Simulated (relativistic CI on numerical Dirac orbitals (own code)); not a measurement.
Computed by Dirac-Coulomb-Breit CI, KLI orbitals optimised for each configuration, model QED (radiative potential, 1s self-energy scaled to tabulated hydrogen-like ionisation energies up to Z = 110 and extrapolated), unscaled Slater integrals (own radial code, finite nucleus).

The strongest absorption lines from the ground level of an ion, among the configurations computed and to levels below about 1130 eV (vacuum wavelength in Å, gf): 11.287 (0.00014), 11.292 (7.9e-05), 11.339 (2.5e-05), 11.343 (1.9e-05), 11.443 (3.5e-05), 21.541 (0.00066), 21.621 (2.2).

Q: Which ion is it?
A. Ts LVII
B. Ts LIX
C. Ts LXI
D. Bh XLIX

A: B. Ts LIX has 59 electrons and the ground level 4s2.4p6.4d10.4f13 2F°_7/2; the strongest line goes to 4s2.4p6.4d9.4f14 2D_5/2. The pattern of lines fixes the number of electrons, and along that sequence the line energies rise steadily with the charge (about as its square where n changes within one kind of shell, about linearly where n is kept but much faster in heavy ions where fine structure, which grows about as Z⁴, sets the gap, and irregularly where shells cross), which fixes Z. Configurations outside the model, such as inner-shell arrays, can give stronger lines. At this charge energies of transitions that change n are usually good to better than 1 %, and those within a shell (Δn = 0) to a few per cent.

LS names give the leading component of a level, which can be under half, so a name can repeat, a term be missing and a line seem to break the LS rules.

Cost: the run behind this took 1.9 s (wall time) on one thread (processor not recorded).
